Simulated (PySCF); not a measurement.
Someone meant to run TPSS/def2-SV(P) (PySCF) on H$_{4}$Si$_{2}$ (SMILES [SiH][SiH3]), singlet, at the geometry of the source list.

PySCF was given this input:
```python
from pyscf import gto, scf, dft

mol = gto.Mole()
mol.atom = '''
Si
Si 1 2.290033
H  1 1.472644 2 118.005319
H  1 104.401282 3 1.473423 2 118.082115
H  1 1.472301 3 103.912506 4 109.198473
H  2 1.498034 1 101.976639 5 64.129734
'''
mol.basis = 'def2-sv(p)'
mol.charge = 0
mol.spin = 0
mol.verbose = 3
mol.build()

mf = dft.RKS(mol)
mf.xc = 'tpss'
mf.kernel()
mf.analyze()
```

What the program printed (banner, timings and long lists left out):

```
SCF not converged.
SCF energy = -580.468313745429
**** MO energy ****
MO #1   energy= -65.7795762999029  occ= 2
MO #2   energy= -65.7643596525598  occ= 2
MO #3   energy= -5.23082739510986  occ= 2
MO #4   energy= -5.21343711382074  occ= 2
MO #5   energy= -3.61342446555914  occ= 2
MO #6   energy= -3.60673479984031  occ= 2
MO #7   energy= -3.60612028259887  occ= 2
MO #8   energy= -3.59929489267599  occ= 2
MO #9   energy= -3.58933789570875  occ= 2
MO #10  energy= -3.58551104053445  occ= 2
MO #11  energy= -0.608088214889993 occ= 2
MO #12  energy= -0.522071988111079 occ= 2
MO #13  energy= -0.42401359926901  occ= 2
MO #14  energy= -0.395584259392206 occ= 2
MO #15  energy= -0.286282891821236 occ= 2
MO #16  energy= -0.251358906091505 occ= 2
MO #17  energy= -0.235320646269648 occ= 0
MO #18  energy= -0.0637450419715266 occ= 0
MO #19  energy= -0.0507169456075141 occ= 0
MO #20  energy= -0.0410928488176299 occ= 0
MO #21  energy= -0.0248638517550799 occ= 0
MO #22  energy= -0.0103199454963256 occ= 0
MO #23  energy= 0.0588912960593876 occ= 0
MO #24  energy= 0.135089716011817  occ= 0
 ** Mulliken atomic charges  **
charge of    0Si =     -0.92029
charge of    1Si =      0.16014
charge of    2H =     -0.07108
charge of    3H =      1.00000
charge of    4H =     -0.04056
charge of    5H =     -0.12821
Dipole moment(X, Y, Z, Debye): -240.43206, -9.65454, 441.04705
```

Task: Diagnose this run.

Result: Distance and angle are swapped in row 4. The run doesn't converge: `SCF not converged.`. Mend: distance first, then angle.
```diff
 H  1 1.472644 2 118.005319
-H  1 104.401282 3 1.473423 2 118.082115
+H  1 1.473423 3 104.401282 2 118.082115
 H  1 1.472301 3 103.912506 4 109.198473
```
The mended run converges to -581.16017 Eh.
